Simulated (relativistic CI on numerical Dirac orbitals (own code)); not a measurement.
No4+ (5f12) in a crystal field

Calculated by Dirac-Coulomb-Breit CI, KLI orbitals optimised for each configuration, QED by a radiative potential, valence Slater integrals scaled by 0.75, one configuration in a parametric crystal field (own radial code).

Field parameters in Wybourne normalisation; cubic f-shell fields have B⁴₄ = √(5/14) B⁴₀ and B⁶₄ = −√(7/2) B⁶₀. The field is a parameter set, without covalency.

S and J are read from ⟨S²⟩ = S(S + 1) and ⟨J²⟩ = J(J + 1) of each level; they are not fictitious spins.

C2v, B20 = -450, B22 = -1130, B40 = 1990, B42 = -1000, B44 = 2340, B60 = -2170, B62 = -1110, B64 = 1070, B66 = -1120 cm⁻¹, the lowest 16 levels:

```tsv
E (cm⁻¹)	Degeneracy	S	J
0.0	1	0.98	5.97
128	1	0.98	5.98
132	1	0.97	5.96
407	1	0.97	5.96
571	1	0.97	5.96
983	1	0.97	5.96
1008	1	0.97	5.99
1024	1	0.97	5.94
1075	1	0.97	5.98
1282	1	0.97	5.98
1342	1	0.97	5.98
1647	1	0.97	5.95
1690	1	0.97	5.96
3831	1	0.74	4.11
3833	1	0.74	4.02
3866	1	0.73	4.07
```

C2v, B20 = -840, B22 = 1350, B40 = 2580, B42 = -130, B44 = -690, B60 = 660, B62 = -260, B64 = -500, B66 = -1480 cm⁻¹, the lowest 10 levels:

```tsv
E (cm⁻¹)	Degeneracy	S	J
0.0	1	0.97	5.97
28.8	1	0.97	5.98
368	1	0.97	5.95
492	1	0.97	5.98
741	1	0.97	5.97
743	1	0.98	6.00
881	1	0.97	5.99
925	1	0.97	5.98
960	1	0.97	5.98
1135	1	0.97	5.99
```

Oh, B40 = -5820, B60 = -390 cm⁻¹, the lowest 10 levels:

| E (cm⁻¹) | Degeneracy | Irrep | S | J |
| --- | --- | --- | --- | --- |
| 0.0 | 2 | E | 0.97 | 5.96 |
| 151 | 3 | T2 | 0.98 | 5.99 |
| 631 | 1 | A2 | 0.98 | 6.00 |
| 881 | 1 | A1 | 0.92 | 5.56 |
| 1111 | 3 | T1 | 0.95 | 5.77 |
| 1198 | 3 | T2 | 0.97 | 5.98 |
| 4023 | 2 | E | 0.74 | 4.05 |
| 4140 | 3 | T1 | 0.77 | 4.31 |
| 4180 | 1 | A1 | 0.79 | 4.57 |
| 5139 | 3 | T2 | 0.76 | 4.04 |

The next free-ion level lies 3335 cm⁻¹ above the lowest; the field splits the ground level into components whose J stays near 6 as long as their spread is small against that gap.

Levels of this model without a field, named by their leading LS term (the scale mimics covalency, so terms lie below those of the real free ion): 3H_6 0, 3F_4 3335, 1D_2 13734, 3H_5 17477, 3F_4 21204, 3F_3 22101, 3P_0 30697, 3P_2 32021 cm⁻¹.
